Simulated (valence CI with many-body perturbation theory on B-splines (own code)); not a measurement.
E1 line list for Cm⁶³⁺

Level of theory: configuration interaction combined with many-body perturbation theory (CI+MBPT): five valence electrons over a frozen Dirac-Fock core [Ar] 3d10, a basis of 11 s, 11 p, 10 d, 8 f, 5 g, 2 h functions for each j, with the one-electron correlation potential Σ1 (screened to all orders), the two-electron term Σ2, the three-electron term Σ3, Breit, model QED; selected single and double excitations, second order for the rest, scaled by the run's own slope (own B-spline code, finite nucleus).

No measured spectrum was set against this ion. As an estimate, large intervals hold to a few tenths of a per cent, small ones and those within an open d or f shell to about a per cent. Among the levels kept, up to 2000 cm⁻¹ of a level comes from second order outside the variational space, and about a tenth of that is noise between levels of different J, which matters for small intervals.

Lines 151 to 200 of 533 in falling wavelength, among levels below 1277.1 eV, chosen from the strongest by gf and those to the six lowest levels. Wavelengths and rates use the calculated energies. Electric multipoles are in the length gauge, E1 and E2 with the static RPA response of the core. Weak lines are less certain than strong ones. Lines between different terms over intervals too small for the method are left out, as are lines whose strength nearly cancels. Where a level lies close to another of its J and parity, the split of strength between their lines is uncertain. The highest levels of a list are the least certain.

Levels are named by their leading jj configuration (3d3/2^4 stands for four electrons in 3d with j = 3/2), which in mixed levels can hold well under half, so a name can repeat and another be missing. Letters in brackets count levels of one name in rising energy.

| λ vac (Å) | Upper | Lower | A (s⁻¹) | S (a.u.) |
| --- | --- | --- | --- | --- |
| 39.98 | (4s 4p1/2^2 4p3/2 4f7/2) J=5/2 [b] | (4s 4p1/2^2 4p3/2 4d5/2) J=5/2 [a] | 1.47e+11 | 2.77e-02 |
| 39.73 | (4s 4p1/2^2 4d5/2^2) J=9/2 | (4s 4p1/2^2 4p3/2 4d5/2) J=7/2 [b] | 5.40e+11 | 1.67e-01 |
| 39.63 | (4s 4p1/2^2 4d5/2^2) J=3/2 | (4s 4p1/2^2 4p3/2 4d5/2) J=5/2 [b] | 2.23e+11 | 2.74e-02 |
| 39.61 | (4s^2 4p3/2^2 4d5/2) J=1/2 | (4s^2 4p3/2^3) J=3/2 | 4.03e+11 | 2.47e-02 |
| 39.56 | (4s^2 4p1/2 4d5/2^2) J=3/2 | (4s^2 4p1/2 4p3/2 4d5/2) J=1/2 | 6.64e+11 | 8.12e-02 |
| 39.51 | (4s 4p1/2^2 4d5/2^2) J=7/2 | (4s 4p1/2^2 4p3/2 4d5/2) J=5/2 [b] | 1.54e+12 | 3.76e-01 |
| 39.45 | (4s 4p1/2 4p3/2^2 4d5/2) J=3/2 [a] | (4s 4p1/2 4p3/2^3) J=5/2 | 2.22e+11 | 2.69e-02 |
| 39.43 | (4s^2 4p1/2 4d3/2 4d5/2) J=7/2 | (4s^2 4p1/2 4p3/2 4d3/2) J=7/2 | 2.07e+11 | 5.02e-02 |
| 39.40 | (4s 4p1/2^2 4d3/2 4d5/2) J=7/2 [a] | (4s 4p1/2^2 4p3/2 4d3/2) J=7/2 | 1.12e+11 | 2.71e-02 |
| 39.40 | (4s^2 4p1/2 4p3/2 4d5/2) J=3/2 [a] | (4s^2 4p1/2 4p3/2^2) J=5/2 | 6.80e+10 | 8.21e-03 |
| 39.35 | (4s 4p1/2 4p3/2^2 4d5/2) J=1/2 [a] | (4s 4p1/2 4p3/2^3) J=3/2 [a] | 3.49e+11 | 2.10e-02 |
| 39.22 | (4s^2 4p1/2 4d5/2^2) J=5/2 | (4s^2 4p1/2 4p3/2 4d5/2) J=3/2 [b] | 6.78e+11 | 1.21e-01 |
| 39.20 | (4s 4p1/2^2 4d5/2^2) J=3/2 | (4s 4p1/2^2 4p3/2 4d5/2) J=3/2 [b] | 3.95e+11 | 4.69e-02 |
| 39.17 | (4s^2 4p1/2 4d3/2 4f5/2) J=3/2 [a] | (4s^2 4p1/2 4d3/2^2) J=3/2 | 1.60e+11 | 1.90e-02 |
| 39.17 | (4s 4p1/2 4p3/2^2 4d5/2) J=7/2 [b] | (4s 4p1/2 4p3/2^3) J=5/2 | 9.89e+10 | 2.35e-02 |
| 39.11 | (4s^2 4p1/2 4d5/2^2) J=7/2 | (4s^2 4p1/2 4p3/2 4d5/2) J=7/2 [b] | 1.05e+11 | 2.47e-02 |
| 39.05 | (4s^2 4p1/2 4p3/2 4d5/2) J=5/2 [a] | (4s^2 4p1/2 4p3/2^2) J=5/2 | 4.18e+11 | 7.38e-02 |
| 39.05 | (4s^2 4p1/2 4p3/2 4f5/2) J=5/2 [b] | (4s^2 4p1/2 4p3/2 4d3/2) J=3/2 [b] | 1.35e+11 | 2.37e-02 |
| 39.04 | (4s 4p1/2^2 4d3/2 4d5/2) J=5/2 [b] | (4s 4p1/2^2 4p3/2 4d3/2) J=3/2 [b] | 2.81e+11 | 4.95e-02 |
| 39.02 | (4s^2 4p1/2 4p3/2 4f5/2) J=7/2 [a] | (4s^2 4p1/2 4p3/2 4d3/2) J=5/2 [b] | 6.63e+10 | 1.55e-02 |
| 38.98 | (4s 4p1/2^2 4d3/2 4d5/2) J=1/2 | (4s 4p1/2^2 4p3/2 4d3/2) J=1/2 [b] | 6.35e+11 | 3.71e-02 |
| 38.98 | (4s^2 4p1/2 4p3/2 4f5/2) J=5/2 [a] | (4s^2 4p1/2 4p3/2 4d3/2) J=5/2 [b] | 1.03e+11 | 1.80e-02 |
| 38.98 | (4s^2 4p1/2 4d5/2^2) J=9/2 | (4s^2 4p1/2 4p3/2 4d5/2) J=7/2 [b] | 1.69e+12 | 4.95e-01 |
| 38.96 | (4s^2 4p1/2 4d3/2 4d5/2) J=9/2 | (4s^2 4p1/2 4p3/2 4d3/2) J=7/2 | 2.49e+11 | 7.27e-02 |
| 38.84 | (4s^2 4p1/2 4d5/2^2) J=7/2 | (4s^2 4p1/2 4p3/2 4d5/2) J=5/2 [b] | 1.93e+12 | 4.48e-01 |
| 38.80 | (4s 4p1/2^2 4d3/2 4d5/2) J=3/2 [b] | (4s 4p1/2^2 4p3/2 4d3/2) J=3/2 [b] | 3.05e+11 | 3.52e-02 |
| 38.77 | (4s 4p1/2^2 4d5/2^2) J=3/2 | (4s 4p1/2^2 4p3/2 4d5/2) J=1/2 | 5.69e+11 | 6.54e-02 |
| 38.76 | (4s^2 4p1/2 4d5/2^2) J=5/2 | (4s^2 4p1/2 4p3/2 4d5/2) J=7/2 [b] | 2.46e+11 | 4.25e-02 |
| 38.68 | (4s 4p1/2^2 4d3/2 4d5/2) J=9/2 | (4s 4p1/2^2 4p3/2 4d3/2) J=7/2 | 1.81e+11 | 5.16e-02 |
| 38.64 | (4s^2 4p1/2 4p3/2 4f5/2) J=5/2 [b] | (4s^2 4p1/2 4p3/2 4d3/2) J=5/2 [b] | 1.37e+11 | 2.35e-02 |
| 38.59 | (4s^2 4p1/2 4d5/2^2) J=3/2 | (4s^2 4p1/2 4p3/2 4d5/2) J=5/2 [b] | 1.58e+11 | 1.79e-02 |
| 38.53 | (4s 4p1/2^2 4d5/2^2) J=9/2 | (4s 4p1/2^2 4p3/2 4d5/2) J=7/2 [a] | 1.07e+12 | 3.02e-01 |
| 38.48 | (4s 4p1/2^2 4d5/2^2) J=1/2 | (4s 4p1/2^2 4p3/2 4d5/2) J=3/2 [b] | 1.04e+12 | 5.86e-02 |
| 38.47 | (4s^2 4p1/2 4p3/2 4d5/2) J=3/2 [a] | (4s^2 4p1/2 4p3/2^2) J=3/2 | 5.70e+11 | 6.41e-02 |
| 38.46 | (4s 4p1/2 4p3/2^2 4d5/2) J=5/2 [a] | (4s 4p1/2 4p3/2^3) J=3/2 [a] | 1.16e+11 | 1.95e-02 |
| 38.44 | (4s^2 4p1/2 4d3/2 4d5/2) J=7/2 | (4s^2 4p1/2 4p3/2 4d3/2) J=5/2 [a] | 3.22e+11 | 7.22e-02 |
| 38.43 | (4s 4p1/2^2 4d3/2 4d5/2) J=7/2 [a] | (4s 4p1/2^2 4p3/2 4d3/2) J=5/2 [a] | 3.43e+11 | 7.69e-02 |
| 38.40 | (4s 4p1/2^2 4p3/2 4d5/2) J=5/2 [a] | (4s 4p1/2^2 4p3/2^2) J=5/2 | 6.14e+11 | 1.03e-01 |
| 38.33 | (4s 4p1/2 4p3/2^2 4d5/2) J=3/2 [b] | (4s 4p1/2 4p3/2^3) J=5/2 | 4.05e+11 | 4.50e-02 |
| 38.30 | (4s^2 4p1/2 4d3/2 4d5/2) J=5/2 | (4s^2 4p1/2 4p3/2 4d3/2) J=3/2 [a] | 2.68e+11 | 4.45e-02 |
| 38.24 | (4s 4p1/2^2 4d3/2 4d5/2) J=5/2 [a] | (4s 4p1/2^2 4p3/2 4d3/2) J=3/2 [a] | 3.91e+11 | 6.48e-02 |
| 38.18 | (4s^2 4p1/2 4d3/2 4d5/2) J=3/2 [b] | (4s^2 4p1/2 4p3/2 4d3/2) J=1/2 [b] | 2.87e+11 | 3.16e-02 |
| 38.17 | (4s 4p1/2^2 4p3/2 4d5/2) J=1/2 | (4s 4p1/2^2 4p3/2^2) J=1/2 | 9.79e+11 | 5.37e-02 |
| 38.16 | (4s^2 4p1/2^2 4d5/2) J=5/2 | (4s^2 4p1/2^2 4p3/2) J=3/2 | 8.69e+11 | 1.43e-01 |
| 38.14 | (4s^2 4p1/2 4d3/2 4d5/2) J=5/2 | (4s^2 4p1/2 4p3/2 4d3/2) J=5/2 [a] | 4.59e+11 | 7.54e-02 |
| 38.14 | (4s^2 4p1/2 4p3/2 4d5/2) J=5/2 [a] | (4s^2 4p1/2 4p3/2^2) J=3/2 | 1.70e+11 | 2.79e-02 |
| 38.13 | (4s 4p1/2^2 4d3/2 4d5/2) J=5/2 [a] | (4s 4p1/2^2 4p3/2 4d3/2) J=5/2 [a] | 1.94e+11 | 3.19e-02 |
| 38.10 | (4s^2 4p1/2 4d5/2^2) J=1/2 | (4s^2 4p1/2 4p3/2 4d5/2) J=1/2 | 5.55e+11 | 3.03e-02 |
| 38.06 | (4s 4p1/2^2 4d5/2^2) J=1/2 | (4s 4p1/2^2 4p3/2 4d5/2) J=1/2 | 5.26e+11 | 2.86e-02 |
| 38.05 | (4s^2 4p1/2 4d3/2 4d5/2) J=3/2 [b] | (4s^2 4p1/2 4p3/2 4d3/2) J=3/2 [b] | 4.02e+11 | 4.37e-02 |

A run of the calculation behind this took 5.5 min on one thread of Arm Neoverse V1. The host was shared with other jobs, which can slow a run.
